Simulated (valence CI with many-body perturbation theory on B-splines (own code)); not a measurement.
## E1 transitions of Bk XVII

Computed by configuration interaction combined with many-body perturbation theory (CI+MBPT): three valence electrons over a frozen Dirac-Fock core [Xe] 4f14 5d10, radial functions for each j: 7 s, 7 p, 7 d, 7 f, 4 g, 2 h, with the one-electron correlation potential Σ1 (screened to all orders), the two-electron term Σ2, the three-electron term Σ3, Breit, model QED; selected single and double excitations, second order for the rest, scaled by the run's own slope (own B-spline code, finite nucleus).

No measured levels were compared; by estimate terms of the open shell hold to a few per cent of their energy, and close levels can change places; configurations with another count of f electrons can be misplaced by thousands of cm⁻¹. The lowest computed level is not the ground level that NIST lists (2F°5/2, for many ions itself from theory).

Lines 101 to 150 of 547 in falling wavelength, among levels below 97.830 eV, chosen from the strongest by gf and those to the six lowest levels. Wavelengths and rates use the calculated energies, so an error of 5000 cm⁻¹ moves a line at 424.2 Å by 2.1 % and its rate by three times that or more. Electric multipoles are in the length gauge, E1 and E2 with the static RPA response of the core. Weak lines are less certain than strong ones. Lines between different terms over intervals too small for the method are left out, as are lines whose strength nearly cancels. Where a level lies close to another of its J and parity, the split of strength between their lines is uncertain. The highest levels of a list are the least certain.

Levels are named by their leading jj configuration (3d3/2^4 stands for four electrons in 3d with j = 3/2), which in mixed levels can hold well under half, so a name can repeat and another be missing. Letters in brackets count levels of one name in rising energy.

```tsv
λ vac (Å)	Upper	Lower	A (s⁻¹)	S (a.u.)
424.2	(5f5/2^2 6p1/2) J=5/2	(5f5/2 6s 6p1/2) J=7/2	1.40e+09	3.16e-01
423.8	(5f5/2^2 5f7/2) J=11/2	(5f5/2 5f7/2 6s) J=11/2 [a]	9.73e+08	4.39e-01
423.7	(5f5/2^2 6p1/2) J=7/2	(5f5/2^2 6s) J=9/2	4.16e+09	1.25e+00
423.0	(5f5/2 5f7/2 6p1/2) J=9/2 [a]	(5f7/2 6s 6p1/2) J=9/2	1.18e+09	4.40e-01
423.0	(5f5/2^2 6s) J=5/2	(5f5/2 6s^2) J=5/2	4.58e+08	1.03e-01
422.8	(5f7/2^2 6p1/2) J=7/2 [a]	(5f5/2 5f7/2 6s) J=5/2 [a]	6.58e+08	1.96e-01
422.7	(5f5/2 5f7/2 6s) J=5/2 [a]	(5f7/2 6s^2) J=7/2	5.73e+08	1.28e-01
422.4	(5f5/2 5f7/2 6p1/2) J=7/2 [a]	(5f7/2 6s 6p1/2) J=9/2	1.65e+09	4.91e-01
422.4	(5f5/2 5f7/2 6p3/2) J=11/2 [a]	(5f7/2 6s 6p3/2) J=11/2	5.68e+08	2.53e-01
422.0	(5f5/2 5f7/2^2) J=13/2 [b]	(5f5/2 5f7/2 6s) J=13/2	1.78e+09	9.25e-01
421.6	(5f5/2^2 5f7/2) J=7/2 [a]	(5f5/2 5f7/2 6s) J=9/2 [b]	1.28e+09	3.80e-01
421.5	(5f5/2^2 5f7/2) J=9/2	(5f5/2 5f7/2 6s) J=9/2 [b]	4.73e+08	1.75e-01
421.0	(6s 6p1/2 6p3/2) J=3/2 [b]	(6s^2 6p3/2) J=3/2	1.17e+09	1.73e-01
420.8	(5f5/2 5f7/2 6p1/2) J=9/2 [b]	(5f5/2 5f7/2 6s) J=11/2 [a]	1.62e+09	5.95e-01
420.8	(5f5/2 5f7/2 6p1/2) J=13/2	(5f7/2^2 6s) J=13/2	2.49e+09	1.28e+00
418.9	(5f7/2 6p1/2 6p3/2) J=7/2 [a]	(5f7/2 6s 6p3/2) J=5/2 [a]	6.30e+08	1.83e-01
418.6	(5f5/2 6p1/2 6p3/2) J=7/2 [a]	(5f5/2 6s 6p3/2) J=5/2 [a]	1.09e+09	3.15e-01
418.3	(5f5/2 6p1/2 6p3/2) J=3/2 [a]	(5f5/2 6s 6p3/2) J=3/2 [a]	1.19e+09	1.71e-01
418.1	(5f5/2 6p1/2 6p3/2) J=7/2 [a]	(5f5/2 6s 6p3/2) J=7/2 [a]	2.26e+09	6.51e-01
417.2	(5f7/2 6p1/2 6p3/2) J=5/2 [b]	(5f7/2 6s 6p3/2) J=3/2	7.84e+08	1.69e-01
416.5	(5f5/2 5f7/2 6s) J=7/2 [b]	(5f7/2 6s^2) J=7/2	1.24e+09	3.55e-01
416.5	(5f5/2 5f7/2 6p3/2) J=9/2 [a]	(5f7/2 6s 6p3/2) J=11/2	8.17e+08	2.91e-01
416.1	(5f5/2 5f7/2 6p3/2) J=9/2 [c]	(5f7/2 6s 6p3/2) J=9/2 [a]	1.29e+09	4.58e-01
415.8	(5f7/2^2 6p1/2) J=7/2 [a]	(5f5/2 5f7/2 6s) J=9/2 [b]	1.80e+09	5.11e-01
415.7	(5f7/2 6p1/2 6p3/2) J=7/2 [a]	(5f7/2 6s 6p3/2) J=7/2 [a]	1.63e+09	4.63e-01
415.4	(5f5/2 5f7/2^2) J=11/2 [b]	(5f5/2 5f7/2 6s) J=13/2	5.54e+08	2.35e-01
415.2	(5f5/2^2 5f7/2) J=7/2 [a]	(5f5/2 5f7/2 6s) J=9/2 [a]	6.75e+08	1.91e-01
415.2	(5f5/2^2 6p1/2) J=7/2	(5f5/2^2 6s) J=7/2	2.12e+09	6.00e-01
414.6	(5f5/2^3) J=9/2	(5f5/2 6s 6p1/2) J=7/2	1.16e+08	4.07e-02
414.2	(5f5/2 5f7/2^2) J=3/2 [b]	(5f7/2^2 6s) J=5/2	2.77e+09	3.88e-01
414.1	(5f5/2 6p1/2 6p3/2) J=5/2 [a]	(5f5/2 6s 6p3/2) J=5/2 [a]	2.28e+09	4.79e-01
413.8	(5f5/2 6p1/2 6p3/2) J=3/2 [b]	(5f5/2 6s 6p3/2) J=1/2	2.23e+09	3.11e-01
413.7	(5f7/2^2 6p1/2) J=7/2 [b]	(5f5/2 5f7/2 6s) J=7/2 [b]	8.33e+08	2.33e-01
413.5	(5f5/2 6p1/2 6p3/2) J=5/2 [a]	(5f5/2 6s 6p3/2) J=7/2 [a]	2.66e+09	5.57e-01
413.3	(5f5/2 5f7/2 6p1/2) J=7/2 [b]	(5f7/2 6s 6p1/2) J=9/2	3.09e+09	8.62e-01
413.1	(5f5/2 5f7/2^2) J=5/2 [b]	(5f7/2^2 6s) J=5/2	1.11e+09	2.32e-01
413.0	(5f5/2 5f7/2 6p3/2) J=7/2 [b]	(5f7/2 6s 6p3/2) J=9/2 [a]	2.09e+09	5.82e-01
412.7	(5f7/2 6s 6p1/2) J=7/2 [b]	(5f5/2 6s^2) J=5/2	8.08e+07	2.24e-02
411.1	(5f5/2 6p1/2 6p3/2) J=7/2 [b]	(5f5/2 6s 6p3/2) J=9/2	3.09e+09	8.49e-01
410.9	(5f5/2 6p1/2 6p3/2) J=9/2	(5f5/2 6s 6p3/2) J=9/2	2.64e+09	9.05e-01
410.9	(5f5/2 5f7/2 6p1/2) J=11/2 [a]	(5f5/2^2 6s) J=9/2	5.93e+08	2.44e-01
410.6	(5f5/2^2 6p1/2) J=7/2	(5f5/2 6s 6p1/2) J=7/2	2.18e+08	5.95e-02
410.5	(5f5/2 5f7/2^2) J=9/2 [a]	(5f5/2 5f7/2 6s) J=9/2 [b]	5.27e+08	1.80e-01
410.2	(5f5/2 5f7/2^2) J=9/2 [c]	(5f7/2^2 6s) J=9/2	6.69e+08	2.28e-01
410.1	(5f5/2 5f7/2^2) J=11/2 [c]	(5f7/2^2 6s) J=11/2	4.80e+08	1.96e-01
410.1	(5f5/2 5f7/2 6p3/2) J=9/2 [b]	(5f7/2 6s 6p3/2) J=11/2	2.17e+09	7.39e-01
409.6	(5f7/2 6s 6p1/2) J=5/2	(5f5/2 6s^2) J=5/2	1.23e+08	2.51e-02
409.2	(5f7/2 6p1/2 6p3/2) J=5/2 [a]	(5f7/2 6s 6p3/2) J=7/2 [a]	3.15e+09	6.40e-01
407.8	(5f5/2 6p1/2 6p3/2) J=3/2 [a]	(5f5/2 6s 6p3/2) J=5/2 [a]	2.36e+09	3.16e-01
407.2	(5f5/2 5f7/2 6p3/2) J=9/2 [c]	(5f7/2 6s 6p3/2) J=7/2 [a]	4.83e+08	1.61e-01
```

Cost: the run behind this took 2.3 min of wall time on one thread of Intel Xeon at 2.3 GHz. The host was shared with other jobs, which can slow a run.
